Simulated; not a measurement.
The same substitution along the group O, S, Se.

Calculated with an electronic-structure code (gas phase, PBE0-D4/def2-TZVP geometries, no zero-point term in ΔE). CCSD(T)/CBS adds triple-zeta CCSD(T) − MP2 to the extrapolated MP2 energy (def2 sets, frozen cores). This one scheme is used for every species. Double bonds are as drawn, so ΔE can hold a change between cis and trans. DFT in def2-TZVPP. B3LYP here is the variant with VWN-RPA as its local correlation; programs differ in this. For Se outer-core shells are correlated without core-valence functions, which leaves a few kJ/mol of doubt a bond. Scalar relativity is left out up to krypton. One conformer a species, not always the lowest.

```
                                                   reaction  PBE-D4 (kJ/mol)  PBE0-D4 (kJ/mol)  B3LYP-D4 (kJ/mol)  CCSD(T)/CBS(def2) (kJ/mol)
        `C/N=C/O` + `FC1N[SiH2]1` → `CN1[SiH2]C1F` + `N=CO`               -3                -3                 -4                          -2
        `C/N=C/S` + `FC1N[SiH2]1` → `CN1[SiH2]C1F` + `N=CS`               -1                 0                 -2                           1
`C/N=C/[SeH]` + `FC1N[SiH2]1` → `CN1[SiH2]C1F` + `N=C[SeH]`                6                 6                  4                           7
```

Largest T1 diagnostic: 0.014, for `N=CO`.

Wall-clock times of runs on species here (6 to 11 atoms): PBE-D4/def2-TZVPP single point (8 runs), 0.9 to 3 s each on 2 to 4 threads; PBE0-D4/def2-TZVP vibrational analysis (5 runs), 23 s to 2.2 min each on 2 threads. They ran on various AMD EPYC, Arm Neoverse and Intel Xeon processors. The hosts were shared with other jobs. The program was a development build.
